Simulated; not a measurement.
Results of a calculation; reference values are marked as such.
Ts I, 117 electrons, occupied as [Rn] 5f14 6d10 7s2 7p5 (a chosen configuration; the ground configuration is not known).

Level of theory: scalar-relativistic Kohn-Sham, LDA (Slater exchange, Perdew-Wang correlation), spin-polarised, spherical densities, finite nucleus; open shells are filled with parallel spins first (spin-orbit coupling, left out, can overturn this in heavy ions); Fermi nuclear charge, rms radius 6.13 fm (estimated from 0.836 A^(1/3) + 0.57 fm) (a radial shooting solver on a logarithmic mesh with Libxc functionals).

Energy parts (hartree):
part                        energy
total                  -52863.3887
kinetic                 73019.2325
electron-nucleus      -143628.5357
Hartree                 18464.5331
exchange-correlation     -718.6185

Orbitals (lengths in bohr, moments of r in powers of bohr; r(max) is where P^2 peaks):
\begin{tabular}{lrrrrr}
orbital & occ. & eigenvalue (hartree) & <r> & <1/r> & r(max) \\ \hline
1s up & 1 & -7978.905 & 0.008973 & 211.5 & 0.004623 \\
1s down & 1 & -7978.905 & 0.008973 & 211.5 & 0.004623 \\
2s up & 1 & -1662.531 & 0.03776 & 49.85 & 0.03129 \\
2s down & 1 & -1662.531 & 0.03776 & 49.85 & 0.03129 \\
2p up & 3 & -1205.968 & 0.03921 & 33.37 & 0.02997 \\
2p down & 3 & -1205.967 & 0.03921 & 33.37 & 0.02997 \\
3s up & 1 & -450.8613 & 0.09928 & 17.49 & 0.09156 \\
3s down & 1 & -450.8611 & 0.09928 & 17.49 & 0.09156 \\
3p up & 3 & -329.8608 & 0.1105 & 13.09 & 0.1018 \\
3p down & 3 & -329.8605 & 0.1105 & 13.09 & 0.1018 \\
3d up & 5 & -263.2030 & 0.1026 & 11.66 & 0.08482 \\
3d down & 5 & -263.2028 & 0.1026 & 11.66 & 0.08482 \\
4s up & 1 & -132.1126 & 0.2117 & 7.608 & 0.2034 \\
4s down & 1 & -132.1123 & 0.2117 & 7.608 & 0.2034 \\
4p up & 3 & -93.04296 & 0.2417 & 5.982 & 0.2320 \\
4p down & 3 & -93.04263 & 0.2417 & 5.982 & 0.2320 \\
4d up & 5 & -67.75793 & 0.2500 & 5.320 & 0.2352 \\
4d down & 5 & -67.75759 & 0.2500 & 5.320 & 0.2352 \\
4f up & 7 & -45.16995 & 0.2361 & 4.944 & 0.1972 \\
4f down & 7 & -45.16962 & 0.2361 & 4.944 & 0.1972 \\
5s up & 1 & -36.20108 & 0.4140 & 3.627 & 0.4029 \\
5s down & 1 & -36.20052 & 0.4140 & 3.627 & 0.4029 \\
5p up & 3 & -22.99748 & 0.4853 & 2.894 & 0.4683 \\
5p down & 3 & -22.99689 & 0.4853 & 2.894 & 0.4683 \\
5d up & 5 & -13.61160 & 0.5441 & 2.478 & 0.5137 \\
5d down & 5 & -13.61088 & 0.5441 & 2.478 & 0.5137 \\
6s up & 1 & -7.59094 & 0.8212 & 1.696 & 0.7828 \\
6s down & 1 & -7.58953 & 0.8212 & 1.696 & 0.7828 \\
5f up & 7 & -5.15423 & 0.6253 & 2.067 & 0.5557 \\
5f down & 7 & -5.15332 & 0.6252 & 2.067 & 0.5557 \\
6p up & 3 & -3.79852 & 1.024 & 1.300 & 0.9533 \\
6p down & 3 & -3.79684 & 1.024 & 1.300 & 0.9533 \\
6d up & 5 & -1.15409 & 1.351 & 0.9615 & 1.180 \\
6d down & 5 & -1.14954 & 1.348 & 0.9634 & 1.179 \\
7s up & 1 & -0.91756 & 1.871 & 0.6925 & 1.675 \\
7s down & 1 & -0.90578 & 1.865 & 0.6951 & 1.671 \\
7p up & 3 & -0.24125 & 2.838 & 0.4441 & 2.368 \\
7p down & 2 & -0.22540 & 2.857 & 0.4423 & 2.365 \\
\end{tabular}

The highest occupied level is 7p down at -6.133 eV. Spin moment in Bohr magnetons: 1. The density falls to 0.001 e/bohr^3 at r = 4.85 bohr. Summed over all electrons, <r^2> = 97.24 bohr^2, which gives a Langevin (diamagnetic) susceptibility term of -77 x 10^-6 cm^3/mol. The spin density at the nucleus is -49.64 e/bohr^3 (1s -2.23, 2s 0.91, 3s 0.48, 4s 0.02, 5s 0.05, 6s -0.96, 7s -47.90). The electron density at the nucleus is 6.484e+07 e/bohr^3 (large components only).

Run time: the run behind this took 0.45 s on one thread (processor not recorded).
